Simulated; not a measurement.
Es2+, configuration [Rn] 5f11. All-electron calculation, Dirac Kohn-Sham, OLYP, spin-unpolarised, spherical densities, finite nucleus; open shells fill j = l - 1/2 first; Fermi nuclear charge, rms radius 5.85 fm (estimated from 0.836 A^(1/3) + 0.57 fm). Program: a radial shooting solver on a logarithmic mesh with Libxc functionals.

Unscreened Slater integrals over Kohn-Sham orbitals (cm^-1). Large and small components are both included.

| integral | value |
|---|---|
| F0(5f7/2,5f7/2) | 173100 |
| F2(5f7/2,5f7/2) | 84380 |
| F4(5f7/2,5f7/2) | 54656 |
| F6(5f7/2,5f7/2) | 39985 |
| F0(5f7/2,5f5/2) | 176100 |
| F2(5f7/2,5f5/2) | 85997 |
| F4(5f7/2,5f5/2) | 55764 |
| G2(5f7/2,5f5/2) | 85857 |
| G4(5f7/2,5f5/2) | 55692 |
| G6(5f7/2,5f5/2) | 40769 |
| F0(5f7/2,6p3/2) | 133200 |
| F2(5f7/2,6p3/2) | 56750 |
| G2(5f7/2,6p3/2) | 36470 |
| G4(5f7/2,6p3/2) | 26800 |
| F0(5f7/2,6p1/2) | 150420 |
| G4(5f7/2,6p1/2) | 37447 |
| F0(5f5/2,5f5/2) | 179240 |
| F2(5f5/2,5f5/2) | 87777 |
| F4(5f5/2,5f5/2) | 57001 |
| F0(5f5/2,6p3/2) | 134470 |
| F2(5f5/2,6p3/2) | 56203 |
| G2(5f5/2,6p3/2) | 34742 |
| G4(5f5/2,6p3/2) | 25745 |
| F0(5f5/2,6p1/2) | 152250 |
| G2(5f5/2,6p1/2) | 50736 |
| F0(6p3/2,6p3/2) | 116850 |
| F2(6p3/2,6p3/2) | 63716 |
| F0(6p3/2,6p1/2) | 126010 |
| G2(6p3/2,6p1/2) | 62976 |
| F0(6p1/2,6p1/2) | 138780 |

Time and hardware: the calculation behind this took 0.18 s of wall time on one thread of Arm Neoverse V2. The host was shared with other jobs.
